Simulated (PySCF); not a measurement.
Structure from NMR data

The spectra below were simulated for a compound C7H5N.

¹H NMR (500 MHz, computed): δ 6.69 (d, 1H), 6.29 (br s, 1H), 6.09 (br s, 1H), 5.46 (d, 1H), 3.17 (s, 1H).

¹³C{¹H} NMR (computed): δ 152.3 (CH), 143.4 (CH2), 135.2 (C), 120.5 (C), 106.2 (CH), 100.9 (CH), 81.4 (C).

Calculated, not measured (PySCF): PBE0/pcSseg-1 with gauge-including orbitals, GFN2-xTB geometry. One computed conformer, non-relativistic Hamiltonian, gas phase.

Chemical shifts δ = σref − σ; ¹H, ¹³C against TMS, all at this level.

Problem. Which of these isomers gave the spectra?
A. C#C/C=C(/C#N)C=C
B. C#Cc1cccnc1
C. C#CC(=C)/C=C\C#N
D. C#C/C=C\C=C/C#N
E. N#Cc1ccccc1
F. N#C[C@]12C=C[C@H]1C=C2

Solution. C. 

- The formula gives 6 degrees of unsaturation (no ring in the answer).
- 7 carbon signals for 7 carbons: no two carbons are equivalent.
- Carbon types of the structure: 3 × C, 3 × CH, 1 × CH2, which accounts for all hydrogens.
- δC 152.3, 106.2: alkene CH; as expected for a trigonal carbon in a double bond.
- δC 143.4: terminal =CH2 carbon; an sp2 carbon of a C=C bond.
- δC 120.5: nitrile carbon; this is the usual window of a C≡N carbon, which has no attached hydrogen.
- δC 100.9: terminal alkyne carbon; the triple bond shields along its axis, which puts it between sp3 and sp2 carbons.
- δC 81.4: alkyne carbon; the triple bond shields along its axis, which puts it between sp3 and sp2 carbons.

The others: N#Cc1ccccc1 would give 5 carbon signals, not 7; N#C[C@]12C=C[C@H]1C=C2 would give 5 carbon signals, not 7; C#C/C=C(/C#N)C=C has carbons computed at 138.6, 133.9, 132.4, 129.3, 121.9, 108.6, 83.5; C#Cc1cccnc1 has carbons computed at 160.6, 154.8, 146.8, 127.6, 122.9, 91.3, 86.4, with a different DEPT pattern; C#C/C=C\C=C/C#N has carbons computed at 154.3, 147.3, 124.8, 121.2, 106.4, 102.7, 84.3, with a different DEPT pattern.

Shifts are as computed. Against solution values, carbons near 30 ppm lie about +3 ppm off and those near 130 ppm about +5 ppm. Of 1211 compounds with measured shifts, 218 miss one by over three times the rms of a fit or turn the order of signals round; such compounds aren't used in these exercises. No couplings were computed; multiplicities are counted from neighbouring protons, with m where these are inequivalent, close in shift, in a saturated or five-membered ring or joined by F or P, and br s for small geminal =CH2 splittings.

Time and hardware: 6 timed runs behind this (PBE0/pcSseg-1 NMR shielding; inputs of 13 atoms) took 14 to 32 s of wall time each (median 19 s), on one thread of various Arm Neoverse processors (where recorded). Some hosts were shared with other jobs, which can slow a run.
